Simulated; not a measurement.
Reactions of CH₇OPSi, SMILES `CO[SiH2]P`.

Computed with an electronic-structure code on PBE0-D4/def2-TZVP structures; ΔE is electronic, products minus reactants. CCSD(T)/CBS is the MP2 limit (def2-TZVPP, def2-QZVPP) plus CCSD(T) − MP2 in def2-TZVPP, frozen cores. This one scheme is used for every species. For Ge outer-core shells are correlated without core-valence functions, which leaves a few kJ/mol of doubt a bond. Scalar relativity is left out up to krypton. Each species was taken in one conformer, which may not be the lowest.

```csv
reaction,CCSD(T)/CBS(def2) (kJ/mol)
`CO[SiH2]P` + `C1N[SiH2]1` → `PN1C[SiH2]1` + `CO[SiH3]`,?
`CO[SiH2]P` + `[NH2][GeH3]` → `CO[SiH2][NH][GeH3]` + PH₃,?
`CO[SiH2]P` + `CO[SiH2]S` → `CO[SiH2]S[SiH2]OC` + PH₃,-54
`CO[SiH2]P` + silanol → `[SiH3]OP` + `CO[SiH3]`,37
`CO[SiH2]P` + CH₃NH₂ → `CN[SiH2]OC` + PH₃,-47
`CO[SiH2]P` + PH₃ → `PP` + `CO[SiH3]`,23
`CO[SiH2]P` + `CC(=O)O[SiH2]F` → `CO[SiH2]OC(C)=O` + `F[SiH2]P`,1
`CO[SiH2]P` + `N[SiH2]F` → `CO[SiH2]N[SiH2]F` + PH₃,?
`CO[SiH2]P` + acetylene → `C#C[SiH2]P` + CH₃OH,52
`CO[SiH2]P` + `O[SiH2]S` → `CO[SiH2]S[SiH2]O` + PH₃,-63
```

Problem. Fill in the missing values. (An estimate is asked.)

Solution. Computed: `CO[SiH2]P` + `C1N[SiH2]1` → `PN1C[SiH2]1` + `CO[SiH3]`: +28.2 kJ/mol; `CO[SiH2]P` + `[NH2][GeH3]` → `CO[SiH2][NH][GeH3]` + PH₃: -57.2 kJ/mol; `CO[SiH2]P` + `N[SiH2]F` → `CO[SiH2]N[SiH2]F` + PH₃: -51.1 kJ/mol.

Largest T1 diagnostic: 0.014, for `CC(=O)O[SiH2]F`.

Wall times of runs on species here (4 to 17 atoms): PBE0-D4/def2-TZVPP single point (24 runs), 0.4 to 15 s each on 2 to 4 threads, plus one NVIDIA H100 GPU for 6 of the runs; PBE0-D4/def2-TZVP vibrational analysis (17 runs), 6 s to 4.9 min each on 2 to 4 threads, plus one NVIDIA H100 GPU for one of the runs. They ran on various AMD EPYC, Arm Neoverse and Intel Xeon processors (where recorded). Some hosts and some GPUs were shared, and the program was a development build.
